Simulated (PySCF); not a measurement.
Isomers of C7H9N.

All values: PBE0/def2-SVPD (PySCF) at GFN2-xTB geometries, gas phase, one conformer each. Core orbitals are frozen in the response; Δα² is half the sum of the squared differences of the principal polarisabilities.

Task: Rank by mean static polarisability, highest first.
A. `[CH2:1]=[CH:2][C:3]([CH:4]=[CH2:5])=[CH:6][N:7]=[CH2:8]` with C1–C2–C3–C4 -28°, C2–C3–C4–C5 -28°, C3–C6–N7–C8 -176°
B. `C#C[C@H]1CC/C1=N/C`
C. `[H]/[N:1]=[CH:2]\[CH:3]1[CH:4]=[CH:5][CH2:6][CH:7]=[CH:8]1` with N1–C2–C3–C4 -13°, C2–C3–C4–C5 97°, C4–C5–C6–C7 18°, C5–C6–C7–C8 -18°, C2–C3–C8–C7 -100°
D. `C1CCC(=N1)C#CC`
E. `N#C[C@@H]1C[C@H]2C[C@@H]1C2`
F. `[H]/[N:4]=[C:3](/[C:2]#[CH:1])[C@H:5]([CH3:6])[CH:7]=[CH2:8]` with C2–C3–C5–C6 -78°, C3–C5–C7–C8 99°

Result: A (16.40 Å³), D (13.61 Å³), F (13.18 Å³), B (12.84 Å³), C (12.39 Å³), E (11.44 Å³).

Task: Rank by HOMO–LUMO gap, highest first.
A. o-toluidine, `CC1=CC=CC=C1N`
B. `N#C[C@@H]1C[C@H]2C[C@@H]1C2`
C. `[CH:1]#[C:2][C@H:3]1[CH2:4][CH2:5][CH2:6][CH:7]=[N:8]1` with C2–C3–C4–C5 73°, C3–C4–C5–C6 61°, C4–C5–C6–C7 -43°, C5–C6–C7–N8 14°
D. `[CH2:1]=[CH:2][C:3]([CH:4]=[CH2:5])=[CH:6][N:7]=[CH2:8]` with C1–C2–C3–C4 -28°, C2–C3–C4–C5 -28°, C3–C6–N7–C8 -176°
E. `[N:1]#[C:2][C@H:3]1[CH2:4][C@@H:5]2[CH2:6][C@@H:7]2[CH2:8]1` with C2–C3–C4–C5 148°, C3–C4–C5–C6 49°, C4–C5–C6–C7 -97°, C5–C6–C7–C8 97°
F. `C#C[C@H]1CC/C1=N/C`

Result: B (9.35 eV), E (8.76 eV), C (6.73 eV), F (6.54 eV), A (5.94 eV), D (4.46 eV).

All values together:

```csv
SMILES,μ (D),HOMO (eV),LUMO (eV),α (Å³),Δα (Å³)
C=CC(C=C)=CN=C,1.22,-6.24,-1.77,16.40,16.13
N#C[C@H]1C[C@@H]2C[C@@H]2C1,4.38,-8.32,0.43,11.54,4.08
[H]/N=C(/C#C)[C@H](C)C=C,2.40,-7.65,-1.20,13.18,7.30
N#C[C@@H]1C[C@H]2C[C@@H]1C2,4.37,-8.92,0.43,11.44,3.13
[H]/N=C\C1C=CCC=C1,2.47,-6.91,-0.32,12.39,3.81
C#C[C@H]1CC/C1=N/C,1.34,-6.76,-0.22,12.84,4.57
CC#CC1=NCCC1,2.18,-7.11,-0.74,13.61,10.41
Cc1ccccc1N,1.71,-5.86,0.08,13.33,7.72
C#C[C@H]1CCCC=N1,2.42,-6.89,-0.16,12.30,3.88
```

Conformers: `[CH2:1]=[CH:2][C:3]([CH:4]=[CH2:5])=[CH:6][N:7]=[CH2:8]` with C1–C2–C3–C4 -28°, C2–C3–C4–C5 -28°, C3–C6–N7–C8 -176°; `[N:1]#[C:2][C@H:3]1[CH2:4][C@@H:5]2[CH2:6][C@@H:7]2[CH2:8]1` with C2–C3–C4–C5 148°, C3–C4–C5–C6 49°, C4–C5–C6–C7 -97°, C5–C6–C7–C8 97°; `[H]/[N:4]=[C:3](/[C:2]#[CH:1])[C@H:5]([CH3:6])[CH:7]=[CH2:8]` with C2–C3–C5–C6 -78°, C3–C5–C7–C8 99°; `[H]/[N:1]=[CH:2]\[CH:3]1[CH:4]=[CH:5][CH2:6][CH:7]=[CH:8]1` with N1–C2–C3–C4 -13°, C2–C3–C4–C5 97°, C4–C5–C6–C7 18°, C5–C6–C7–C8 -18°, C2–C3–C8–C7 -100°; `[CH:1]#[C:2][C@H:3]1[CH2:4][CH2:5][CH2:6][CH:7]=[N:8]1` with C2–C3–C4–C5 73°, C3–C4–C5–C6 61°, C4–C5–C6–C7 -43°, C5–C6–C7–N8 14°.

Time and hardware: 9 timed runs behind this (TDDFT PBE0/def2-SVPD; inputs of 17 atoms) took 18 to 54 s of wall time each (median 39 s), on one thread of various AMD EPYC, Arm Neoverse and Intel Xeon processors. The hosts were shared with other jobs.
